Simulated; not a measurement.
A nudged elastic band was laid between two geometries of CH$_{5}$B$_{2}$F (9 atoms, charge 0, multiplicity 1).

Level of theory: RKS PBE0/def2-SVP.

* movable images: 5
* climbing image: yes
* spring: 5.0 eV/Å²
* optimiser: quadratic models (default)
* start path: through a guess of the saddle point
* force threshold: 0.05 eV/Å
* iteration limit: 60
* end points: relaxed

Image 0:

```xyz
9
Properties=species:S:1:pos:R:3
B -0.172 1.291 -0.973
B 0.564 -0.008 -0.179
C -0.204 -0.958 0.808
F 1.867 -0.263 -0.365
H -0.703 1.163 -2.055
H -0.262 2.390 -0.469
H -1.293 -0.809 0.851
H 0.200 -0.795 1.824
H 0.002 -2.012 0.558
```

Image 6:

```xyz
9
Properties=species:S:1:pos:R:3
B -0.172 1.291 -0.973
B 0.564 -0.008 -0.179
C -0.204 -0.958 0.808
F 1.867 -0.262 -0.366
H -0.260 2.390 -0.470
H -0.704 1.163 -2.054
H -1.292 -0.807 0.851
H 0.200 -0.795 1.824
H 0.001 -2.013 0.559
```

Q: Which bonds break or form, and what moves?

A: No bond is made or broken. The dihedral H5–B1–B2–F4 goes from 91 to -93°. The two ends are copies of one structure, up to a mirror image or an exchange of like atoms.

Q: What energy profile does the band end with?

A: It converged. The highest image is number 3 of 0 to 6, 0.255 eV above the ends, which have the same energy within 2 meV. A vibrational analysis at the climbing image gives one clearly imaginary mode, 253i cm⁻¹: a first-order saddle point.

| image | path coordinate (Å) | energy (eV) | dihedral H5–B1–B2–F4 (°) |
| --- | --- | --- | --- |
| 0 | 0.00 | 0.000 | 91 |
| 1 | 1.03 | 0.009 | 93 |
| 2 | 2.06 | 0.114 | 129 |
| 3 | 3.10 | 0.255 | 179 |
| 4 | 3.83 | 0.175 | -145 |
| 5 | 4.56 | 0.038 | -113 |
| 6 | 5.29 | 0.000 | -93 |

Q: What is the geometry of the highest image?

A: 
```xyz
9
Properties=species:S:1:pos:R:3
B -0.176 1.395 -0.857
B 0.567 -0.024 -0.161
C -0.179 -1.074 0.724
F 1.872 -0.206 -0.384
H -1.355 1.632 -0.713
H 0.463 2.190 -1.509
H -1.129 -1.383 0.255
H -0.481 -0.569 1.662
H 0.417 -1.961 0.982
```

Q: What are the harmonic wavenumbers there?

A: 253i, 78, 242, 366, 384, 668, 705, 735, 846, 972, 1111, 1204, 1300, 1336, 1415, 1431, 2575, 2663, 3035, 3116, 3171 cm⁻¹.

The band took 25 iterations and about 4 core-minutes.

Run time: 3.5 min on 1 thread of Arm Neoverse V2, on a shared host, peak memory 0.15 GiB.
